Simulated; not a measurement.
Molecular dynamics of CH₁₀BNOSi₂

input.yaml

```yaml
crystal:
  periodic: [false, false, false]
  atoms:
    - { symbol: B, position_ang: [-1.82939, -1.244123, -0.198567] }
    - { symbol: Si, position_ang: [0.049059, -0.731396, -0.063341] }
    - { symbol: "N", position_ang: [0.944906, -2.125924, -0.555359] }
    - { symbol: O, position_ang: [0.401987, -0.382141, 1.611321] }
    - { symbol: C, position_ang: [0.586959, 0.950295, -0.85675] }
    - { symbol: Si, position_ang: [0.145284, 2.294575, 0.378334] }
    - { symbol: H, position_ang: [-2.70625, -0.467633, -0.150489] }
    - { symbol: H, position_ang: [-2.241496, -2.330774, -0.339791] }
    - { symbol: H, position_ang: [1.956693, -2.031493, -0.273433] }
    - { symbol: H, position_ang: [0.572698, -3.056818, -0.287827] }
    - { symbol: H, position_ang: [-0.120436, -1.086855, 2.099513] }
    - { symbol: H, position_ang: [1.692636, 1.016294, -1.148887] }
    - { symbol: H, position_ang: [-0.031523, 1.132651, -1.770198] }
    - { symbol: H, position_ang: [0.795905, 2.16278, 1.689257] }
    - { symbol: H, position_ang: [-1.320988, 2.059217, 0.512653] }
    - { symbol: H, position_ang: [0.466722, 3.601712, -0.036194] }
basis:
  gaussian: { orbitals: STO-3G }
hamiltonian:
  xc: pbe0
  dispersion: d4
md:
  timestep: 0.5
  n_steps: 100
  ensemble: nvt_nose_hoover
  temperature: 1000.0
  initial_velocities: maxwell_boltzmann
  seed: 970770
  nose_hoover: { tau: 1.0, chain_length: 1 }
scf:
  lower_state_search: "off"
```

Command:

```bash
$ dft run input.yaml --threads 1 --pin off --max-ram 2048MiB --backend cpu --events-out ev --progress --plain --runs-dir out
```

It goes on from the last frame of an earlier run, with new velocities.

Output, in part (step lines, the closing report, with atoms numbered from 0):

```
md step     0: t =     0.00 fs  T =  1000.0 K  F+E_penalty+E_count = -20904.21711513 eV  E_kin = 1.809640 eV  conserved = -20902.40747515 eV  (14 SCF iters)
[... lines left out ...]
Total energy: -20903.04381052 eV, -768.1726914447 hartree
Atom 0 at    -1.773532    -1.357518    -0.316716 Å, force    -6.880677    -1.146282     1.020064 eV/Å
Atom 1 at    -0.047831    -0.828543     0.074980 Å, force     4.812594    -0.130567    -1.864534 eV/Å
Atom 2 at     1.171171    -2.005647    -0.598107 Å, force    -1.619837    -0.482593     0.993561 eV/Å
Atom 3 at     0.144611    -0.449162     1.703586 Å, force     0.535899    -0.320272     1.585868 eV/Å
Atom 4 at     0.343050     0.799325    -0.833232 Å, force     1.112326     1.612801     0.711895 eV/Å
Atom 5 at     0.312065     2.433128     0.316623 Å, force    -1.168651    -1.603821     1.646557 eV/Å
Atom 6 at    -2.650667    -1.030130     0.579938 Å, force     2.070210    -0.407149    -1.774603 eV/Å
Atom 7 at    -2.469904    -1.998543    -1.150362 Å, force     2.179617     1.069533     0.877273 eV/Å
Atom 8 at     2.048063    -1.590301    -0.929015 Å, force     0.525072     0.587165    -0.236433 eV/Å
Atom 9 at     0.811487    -2.591536    -1.395311 Å, force     0.038387     0.478935     0.509136 eV/Å
Atom 10 at     0.928711    -0.930367     2.175524 Å, force    -0.832215     0.253206    -1.200119 eV/Å
Atom 11 at     1.301106     0.793438    -1.480575 Å, force    -1.455352    -0.213285     1.662962 eV/Å
Atom 12 at    -0.435278     0.903022    -1.569850 Å, force    -0.739079     0.540761    -0.585471 eV/Å
Atom 13 at     1.116473     2.415600     1.585805 Å, force    -0.099080    -0.287570    -1.553964 eV/Å
Atom 14 at    -1.021921     2.789969     0.986642 Å, force     1.326554    -0.642023    -1.526825 eV/Å
Atom 15 at     0.736848     3.491676    -0.526305 Å, force     0.194232     0.691162    -0.265368 eV/Å
Dipole moment:     0.157922    -0.077409    -0.283148 e Å
```

The steps, from the saved trajectory:

| time (fs) | T (K) | potential energy less start (eV) | conserved less start (meV/atom) |
| --- | --- | --- | --- |
| 0.0 | 1000 | 0.000 | 0.00 |
| 1.5 | 895 | 0.331 | 0.43 |
| 3.0 | 1124 | 0.619 | 0.54 |
| 4.5 | 1033 | 0.740 | 0.37 |
| 6.0 | 816 | 0.906 | 0.41 |
| 7.5 | 1114 | 1.166 | 0.27 |
| 9.0 | 942 | 1.913 | 1.12 |
| 10.5 | 1159 | 1.964 | 0.87 |
| 12.0 | 1009 | 1.641 | 0.55 |
| 13.5 | 788 | 1.504 | 0.49 |
| 15.0 | 1170 | 1.442 | 0.59 |
| 16.5 | 1050 | 1.356 | 0.85 |
| 18.0 | 894 | 0.921 | 0.32 |
| 19.5 | 950 | 0.799 | 0.30 |
| 21.0 | 1050 | 0.998 | 0.76 |
| 22.5 | 1083 | 0.899 | 0.46 |
| 24.0 | 837 | 0.907 | 0.31 |
| 25.5 | 982 | 1.170 | 0.64 |
| 27.0 | 1238 | 1.310 | 0.56 |
| 28.5 | 778 | 1.438 | 0.46 |
| 30.0 | 999 | 1.523 | 0.48 |
| 31.5 | 1178 | 1.769 | 0.67 |
| 33.0 | 811 | 1.978 | 0.84 |
| 34.5 | 1131 | 1.861 | 0.44 |
| 36.0 | 956 | 2.124 | 1.08 |
| 37.5 | 1092 | 1.820 | 0.91 |
| 39.0 | 1039 | 1.156 | 0.41 |
| 40.5 | 777 | 0.888 | 0.40 |
| 42.0 | 1148 | 0.686 | 0.35 |
| 43.5 | 997 | 0.679 | 0.39 |
| 45.0 | 827 | 0.715 | 0.37 |
| 46.5 | 1175 | 0.764 | 0.36 |
| 48.0 | 918 | 1.082 | 0.62 |
| 49.5 | 958 | 1.213 | 0.72 |

All steps were run. The conserved energy stayed within 1.2 meV per atom of its start (net change 0.7 meV per atom), so the integration is sound. A run of 0.05 ps of so small a system gives no equilibrium averages. Limits of this set-up: minimal basis.

The same pairs are bonded in the first frame and the last. Pairs count as bonded within 1.25 times the sum of covalent radii (0.12 Å more for H–H).

Last frame:

```xyz
16
Properties=species:S:1:pos:R:3
B -1.774 -1.357 -0.317
Si -0.048 -0.829 0.075
N 1.171 -2.006 -0.598
O 0.145 -0.449 1.704
C 0.343 0.799 -0.833
Si 0.312 2.433 0.317
H -2.651 -1.030 0.580
H -2.470 -1.998 -1.150
H 2.048 -1.590 -0.929
H 0.811 -2.591 -1.395
H 0.929 -0.930 2.175
H 1.301 0.793 -1.481
H -0.435 0.903 -1.570
H 1.117 2.416 1.586
H -1.022 2.790 0.987
H 0.737 3.492 -0.526
```

The run took 4.6 min on 1 thread of Arm Neoverse V2 (shared host), peak memory 0.23 GiB.
